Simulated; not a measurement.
Results of a calculation; reference values are marked as such.
Ionisation of Fr, [Rn] 7s1, to Fr+, [Rn], under several functionals. Scalar-relativistic Kohn-Sham, spin-polarised, spherical densities, point nucleus; open shells are filled with parallel spins first (spin-orbit coupling, left out, can overturn this in heavy ions); a radial shooting solver on a logarithmic mesh with Libxc functionals.

functional                                        E(Fr) (hartree)  Exc (hartree)  IE (eV)  -e(HOMO) (eV)  <r> HOMO (bohr)  IE error (eV)
SOGGA                                                 -24251.7418      -421.0394    4.044          2.307            5.441         -0.029
OLYP                                                  -24266.7275      -436.2670    3.915          2.081            5.592         -0.158
PBE                                                   -24258.6047      -427.8738    4.153          2.356            5.446         +0.081
LDA (Slater exchange, Perdew-Zunger correlation)      -24246.1105      -415.4651    4.297          2.493            5.333         +0.225
BP86                                                  -24261.1608      -430.4148    4.238          2.509            5.354         +0.166
PW91                                                  -24260.6806      -429.9441    4.183          2.393            5.423         +0.111
LDA (Slater exchange, VWN5 correlation)               -24246.1351      -415.4900    4.303          2.499            5.328         +0.230

NIST Atomic Spectra Database: 4.073 eV (measured). Closest: SOGGA. The Delta-SCF values span 0.39 eV, the total energies 20.62 hartree. The highest occupied level is 7s.

Time and hardware: 14 timed runs behind this took 0.34 to 0.39 s of wall time each (median 0.36 s), on one thread (processor not recorded).
